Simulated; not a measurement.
Born–Oppenheimer molecular dynamics of C₃H₅FOSi (11 atoms, charge 0, multiplicity 1). It starts from a relaxed structure.

Method: RKS B3LYP/STO-3G.

| Property | Result |
| --- | --- |
| ensemble | NVE (velocity Verlet) |
| time step | 0.5 fs |
| steps asked | 375 |
| starting velocities drawn for | 300 K |
| seed | 300318 |

Frames 2.5 fs apart, positions in Å, forces in eV/Å.

Velocities at 20.0 fs (Å/ps):

```
C 1.69 1.33 -1.55
C -0.86 0.97 -1.17
F -1.18 2.45 -0.27
C -0.97 0.42 -3.78
O -2.20 -1.59 -2.02
Si -0.47 -1.65 3.34
H 17.34 -14.86 2.27
H 6.59 0.98 -9.26
H 17.37 18.31 3.93
H 5.68 -11.66 16.84
H 24.77 -0.21 7.79
```

```xyz
11
Properties=species:S:1:pos:R:3:forces:R:3 time_fs=20.0 energy_less_start_eV=0.169 T=155
C -0.383 -0.769 1.811 0.84 0.15 -0.63
C 0.115 -0.885 0.313 0.22 0.57 0.06
F 0.800 -2.017 -0.138 -0.53 0.24 0.70
C 0.066 0.183 -0.531 0.58 -0.72 -0.17
O -0.442 1.504 -0.432 -0.39 0.78 0.33
Si 0.426 1.237 -1.949 -0.06 -0.17 0.50
H 0.400 -1.100 2.521 -0.07 -0.04 -0.22
H -1.294 -1.326 2.036 -0.41 -0.43 -0.14
H -0.588 0.297 2.019 0.04 -0.12 -0.15
H 1.614 2.049 -2.125 0.00 -0.21 0.12
H -0.434 1.251 -3.089 -0.23 -0.06 -0.40
11
Properties=species:S:1:pos:R:3:forces:R:3 time_fs=22.5 energy_less_start_eV=0.186 T=141
C -0.376 -0.765 1.806 1.35 0.28 -0.04
C 0.114 -0.881 0.310 0.25 0.72 -0.07
F 0.796 -2.011 -0.137 -0.43 0.07 0.65
C 0.065 0.182 -0.540 0.42 -0.97 0.19
O -0.449 1.502 -0.436 -0.48 0.82 0.44
Si 0.425 1.233 -1.940 0.43 -0.05 0.62
H 0.431 -1.134 2.512 -0.79 0.30 -0.72
H -1.292 -1.335 2.011 -0.24 -0.07 -0.02
H -0.543 0.327 2.023 -0.03 -0.95 -0.20
H 1.629 2.015 -2.080 0.12 -0.09 0.04
H -0.385 1.249 -3.090 -0.60 -0.05 -0.89
11
Properties=species:S:1:pos:R:3:forces:R:3 time_fs=25.0 energy_less_start_eV=0.125 T=193
C -0.363 -0.760 1.800 -0.04 -0.88 -0.84
C 0.113 -0.874 0.307 0.34 0.53 -0.06
F 0.791 -2.004 -0.135 -0.34 -0.10 0.59
C 0.066 0.176 -0.549 0.12 -0.64 0.33
O -0.457 1.502 -0.439 -0.43 0.60 0.46
Si 0.424 1.228 -1.930 0.01 0.11 -0.48
H 0.423 -1.153 2.467 -0.01 -0.04 0.05
H -1.301 -1.347 1.984 0.49 0.54 -0.03
H -0.501 0.310 2.017 -0.28 -0.06 0.07
H 1.652 1.975 -2.033 0.17 -0.01 -0.04
H -0.367 1.244 -3.136 -0.04 -0.05 -0.06
11
Properties=species:S:1:pos:R:3:forces:R:3 time_fs=27.5 energy_less_start_eV=0.152 T=171
C -0.349 -0.759 1.791 -0.53 -1.12 -1.59
C 0.115 -0.864 0.304 0.45 0.05 0.09
F 0.785 -1.998 -0.131 -0.23 -0.27 0.53
C 0.067 0.168 -0.556 -0.24 0.14 0.21
O -0.466 1.505 -0.440 -0.25 0.23 0.38
Si 0.424 1.224 -1.921 -0.22 0.32 -1.45
H 0.414 -1.175 2.425 0.76 -0.40 0.76
H -1.286 -1.331 1.956 0.14 0.33 0.10
H -0.475 0.289 2.015 -0.35 0.79 0.30
H 1.683 1.933 -1.988 0.02 -0.04 -0.11
H -0.351 1.236 -3.187 0.46 -0.04 0.78
11
Properties=species:S:1:pos:R:3:forces:R:3 time_fs=30.0 energy_less_start_eV=0.135 T=185
C -0.338 -0.763 1.774 0.83 0.07 -0.30
C 0.118 -0.853 0.301 0.51 -0.44 0.22
F 0.778 -1.992 -0.124 -0.08 -0.47 0.42
C 0.067 0.160 -0.562 -0.56 0.98 -0.02
O -0.477 1.509 -0.440 -0.04 -0.15 0.23
Si 0.424 1.221 -1.915 0.17 0.50 -1.33
H 0.441 -1.215 2.419 -0.19 0.17 0.00
H -1.266 -1.298 1.933 -0.75 -0.34 0.25
H -0.467 0.304 2.029 -0.04 -0.23 0.06
H 1.715 1.889 -1.950 -0.19 -0.07 -0.17
H -0.311 1.225 -3.195 0.34 -0.02 0.65
11
Properties=species:S:1:pos:R:3:forces:R:3 time_fs=32.5 energy_less_start_eV=0.164 T=160
C -0.323 -0.767 1.756 0.27 0.20 1.08
C 0.125 -0.845 0.299 0.51 -0.59 0.13
F 0.771 -1.988 -0.117 0.10 -0.70 0.27
C 0.065 0.156 -0.569 -0.79 1.37 -0.06
O -0.488 1.512 -0.438 0.15 -0.38 0.06
Si 0.424 1.218 -1.911 0.80 0.57 -0.32
H 0.459 -1.246 2.416 -0.75 0.50 -0.48
H -1.283 -1.280 1.924 -0.07 -0.16 0.08
H -0.462 0.308 2.047 0.23 -0.80 -0.19
H 1.736 1.842 -1.921 -0.20 0.00 -0.21
H -0.254 1.214 -3.170 -0.26 0.00 -0.35
11
Properties=species:S:1:pos:R:3:forces:R:3 time_fs=35.0 energy_less_start_eV=0.196 T=133
C -0.307 -0.771 1.742 -1.54 -0.49 0.97
C 0.133 -0.840 0.298 0.39 -0.30 -0.16
F 0.764 -1.987 -0.109 0.29 -0.92 0.09
C 0.059 0.160 -0.575 -0.84 1.03 0.24
O -0.498 1.514 -0.437 0.27 -0.38 -0.10
Si 0.425 1.217 -1.909 0.91 0.59 0.16
H 0.439 -1.252 2.390 0.06 -0.04 0.14
H -1.303 -1.271 1.919 0.83 0.16 -0.16
H -0.445 0.273 2.055 0.20 0.17 -0.05
H 1.748 1.794 -1.906 0.01 0.17 -0.21
H -0.210 1.202 -3.163 -0.59 0.01 -0.91
11
Properties=species:S:1:pos:R:3:forces:R:3 time_fs=37.5 energy_less_start_eV=0.205 T=125
C -0.298 -0.776 1.733 -1.47 -0.34 0.49
C 0.144 -0.836 0.295 0.18 0.16 -0.42
F 0.758 -1.988 -0.101 0.46 -1.06 -0.11
C 0.048 0.168 -0.580 -0.71 0.20 0.65
O -0.507 1.514 -0.436 0.29 -0.15 -0.20
Si 0.428 1.218 -1.906 0.35 0.61 -0.85
H 0.422 -1.261 2.371 0.71 -0.50 0.62
H -1.281 -1.256 1.906 0.14 -0.17 -0.10
H -0.417 0.247 2.060 0.09 0.89 0.12
H 1.759 1.758 -1.903 0.16 0.30 -0.17
H -0.198 1.191 -3.203 -0.19 0.04 -0.04
11
Properties=species:S:1:pos:R:3:forces:R:3 time_fs=40.0 energy_less_start_eV=0.216 T=115
C -0.296 -0.783 1.728 0.51 0.59 1.38
C 0.155 -0.831 0.291 -0.06 0.36 -0.34
F 0.754 -1.992 -0.092 0.55 -1.04 -0.30
C 0.034 0.177 -0.582 -0.43 -0.52 0.76
O -0.515 1.514 -0.435 0.26 0.19 -0.26
Si 0.432 1.219 -1.905 0.04 0.67 -1.78
H 0.439 -1.293 2.383 -0.13 0.08 -0.18
H -1.254 -1.252 1.888 -0.97 -0.56 0.11
H -0.383 0.264 2.070 0.03 -0.13 -0.14
H 1.778 1.738 -1.910 0.00 0.27 -0.11
H -0.197 1.182 -3.245 0.19 0.09 0.85
11
Properties=species:S:1:pos:R:3:forces:R:3 time_fs=42.5 energy_less_start_eV=0.211 T=119
C -0.292 -0.788 1.728 0.25 0.31 1.67
C 0.167 -0.825 0.286 -0.23 0.09 0.16
F 0.751 -2.000 -0.085 0.53 -0.81 -0.42
C 0.018 0.184 -0.580 -0.08 -0.75 0.38
O -0.522 1.515 -0.436 0.24 0.47 -0.31
Si 0.437 1.222 -1.907 0.22 0.64 -1.47
H 0.451 -1.322 2.387 -0.57 0.39 -0.55
H -1.272 -1.275 1.875 -0.03 0.09 0.05
H -0.347 0.277 2.073 -0.15 -0.71 -0.19
H 1.797 1.734 -1.924 -0.28 0.18 -0.04
H -0.187 1.179 -3.242 0.10 0.10 0.72
11
Properties=species:S:1:pos:R:3:forces:R:3 time_fs=45.0 energy_less_start_eV=0.203 T=126
C -0.287 -0.791 1.737 -1.04 -0.51 0.30
C 0.177 -0.818 0.281 -0.34 -0.49 0.82
F 0.750 -2.010 -0.080 0.42 -0.40 -0.46
C 0.002 0.188 -0.577 0.23 -0.53 -0.24
O -0.529 1.517 -0.438 0.28 0.59 -0.38
Si 0.442 1.226 -1.913 0.46 0.45 -0.09
H 0.434 -1.332 2.363 0.12 -0.11 0.13
H -1.294 -1.294 1.865 0.87 0.65 0.00
H -0.321 0.254 2.067 -0.32 0.11 0.21
H 1.800 1.741 -1.940 -0.29 0.16 0.02
H -0.173 1.181 -3.200 -0.38 0.09 -0.32
11
Properties=species:S:1:pos:R:3:forces:R:3 time_fs=47.5 energy_less_start_eV=0.218 T=114
C -0.287 -0.796 1.747 -0.43 -0.24 -0.80
C 0.185 -0.814 0.280 -0.41 -0.93 1.17
F 0.750 -2.022 -0.075 0.26 0.05 -0.42
C -0.014 0.188 -0.574 0.49 -0.26 -0.69
O -0.534 1.522 -0.441 0.37 0.54 -0.44
Si 0.447 1.231 -1.919 0.16 0.13 0.83
H 0.424 -1.347 2.347 0.55 -0.41 0.59
H -1.273 -1.278 1.855 -0.06 0.19 0.14
H -0.312 0.236 2.073 -0.30 0.60 0.44
H 1.788 1.759 -1.956 -0.01 0.23 0.04
H -0.181 1.188 -3.175 -0.62 0.08 -0.87
```

Of the whole run (188 fs, mean temperature of the second half 149 K): The conserved energy stayed within 0.11 meV per atom of its start (net change 0.051 meV per atom), so the integration is sound. The temperature averaged 0.50 of the 300 K drawn at the start: a run that starts near a minimum puts about half its kinetic energy into the potential. A run of 0.19 ps of so small a system gives no equilibrium averages. Limits of this set-up: minimal basis.

Time of the run: 12 min on 1 thread of Arm Neoverse V1 (shared host), peak memory 0.091 GiB.
